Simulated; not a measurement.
Reactions of `CN=C(O)C=N`.

Isolated molecules relaxed with PBE0-D4/def2-TZVP; ΔE leaves out vibrations. CCSD(T)/CBS adds triple-zeta CCSD(T) − MP2 to the extrapolated MP2 energy (def2 sets, frozen cores). This one scheme is used for every species, atoms too. Double bonds are as drawn, so ΔE can hold a change between cis and trans. No spin–orbit coupling; open shells (•) take unrestricted orbitals. Spin–orbit coupling would lower the free atoms: a little for C, O. def2 core potentials past Kr. Bonds to Te are less sure, by a few kJ/mol each and by 10 to 20 or more in all where they break to atoms, as the def2 sets lack core-valence functions. Each species was taken in one conformer, which may not be the lowest.

```tsv
reaction	MP2/CBS(def2) (eV)	CCSD(T)/CBS(def2) (eV)
`CN=C(O)C=N` + H–F → `C/N=C(/O)F` + `C=N`	0.52	0.42
`CN=C(O)C=N` + CH₃NH₂ → `CNC=N` + `C/N=C/O`	-0.32	-0.27
`CN=C(O)C=N` + H₂ → `C/N=C/O` + `C=N`	-0.29	-0.35
`CN=C(O)C=N` → 3 C• + 6 H• + 2 N• + O•	51.71	50.53
`CN=C(O)C=N` + `[SiH3][TeH]` → `N=C[Te][SiH3]` + `C/N=C/O`	-0.02	0.04
```

Largest T1 diagnostic: 0.014, for `N=C[Te][SiH3]`.

Wall-clock times of runs on species here (2 to 12 atoms): PBE0-D4/def2-TZVP relaxation (10 runs), 0.15 to 52 s each; PBE0-D4/def2-TZVP vibrational analysis (8 runs), 0.15 s to 1.7 min each. They ran on 2 to 4 threads of various Arm Neoverse and Intel Xeon processors (where recorded). Some hosts were shared with other jobs. The program was a development build.
